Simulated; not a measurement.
`F[SiH2]C(F)Cl` + NH₃ → `N[SiH2]F` + `FCCl`  (ligand exchange at the Si–C bond)

Calculated with an electronic-structure code (gas phase, PBE0-D4/def2-TZVP geometries, no zero-point term in ΔE). CBS: MP2 limit from def2 TZ/QZ plus the TZ coupled-cluster correction, frozen cores. This one scheme is used for every species. Functionals use def2-TZVPP. One conformer a species, not always the lowest.

`F[SiH2]C(F)Cl`:

```xyz
8

F     0.156   -1.880   -0.868
Si    0.739   -0.478   -0.379
C    -0.719    0.565    0.252
F    -0.252    1.804    0.610
Cl   -1.445   -0.229    1.664
H     1.357    0.203   -1.540
H     1.691   -0.689    0.730
H    -1.527    0.704   -0.469
```

NH₃:

```xyz
4

N    -0.098   -0.250   -0.087
H    -0.844    0.353    0.238
H     0.559   -0.348    0.677
H     0.382    0.245   -0.829
```

`N[SiH2]F`:

Cartesian coordinates in Å:
```
N 0.289 -0.993 0.169
Si -0.078 0.629 -0.165
F -1.474 1.138 0.439
H 0.633 -1.286 1.068
H -0.143 -1.751 -0.332
H -0.191 0.786 -1.632
H 0.964 1.478 0.453
```

`FCCl`:

```xyz
5

F    -0.978    0.564    0.755
C     0.083    0.091    0.057
Cl   -0.410   -1.248   -0.984
H     0.831   -0.287    0.753
H     0.475    0.881   -0.581
```

CCSD(T)/CBS gives -22.1 kcal/mol.

Problem. Another level gave -22.0 kcal/mol. Which?
A. r2SCAN/def2-TZVPP
B. PBE-QIDH/def2-TZVPP
C. revPBE/def2-TZVPP
D. HF/def2-TZVPP

Solution. A. r2SCAN -22.0, PBE-QIDH -23.2, revPBE -20.8, HF/def2-TZVPP -26.3 kcal/mol.

Largest T1 diagnostic among the species: 0.011.

From PBE to PBE0 (25 % exact exchange), in def2-TZVPP and without D4, ΔE moves by −1.4 kcal/mol. Leaving LDA and LC-ωPBE aside and taking each functional with its dispersion term where it has one, the values, not all of them listed here, spread over 3.8 kcal/mol, from BHLYP-D4 to revPBE-D4. LDA lies −0.7 kcal/mol from PBE without D4. The D4 term adds +1.2 kcal/mol with B3LYP and +0.7 kcal/mol with PBE0; it sums over pairs of atoms, weighted by their polarisabilities, and B3LYP, whose exchange is more repulsive, gets the larger term.

B3LYP here is the variant with VWN-RPA as its local correlation; programs differ in this.

CCSD(T)/CBS has its own doubt, a few kJ/mol and more with outer-core shells, so smaller differences from it don't rank the levels.

Wall-clock times of runs on species here (4 to 8 atoms): LC-wPBE/def2-TZVPP single point (3 runs), 0.7 to 2.1 s each; revPBE-D4/def2-TZVPP single point (4 runs), 0.55 to 1.6 s each; BHLYP-D4/def2-TZVPP single point (4 runs), 0.6 to 2.6 s each; PBE-D4/def2-TZVPP single point (4 runs), 0.7 to 1.9 s each; PBE0-D4/def2-TZVP relaxation (3 runs), 2.4 to 24 s each; PBE0-D4/def2-TZVP vibrational analysis (4 runs), 7.5 to 92 s each. They ran on 2 to 4 threads of various AMD EPYC and Arm Neoverse processors (where recorded). Some hosts were shared, so the times are rough. The program was a development build.
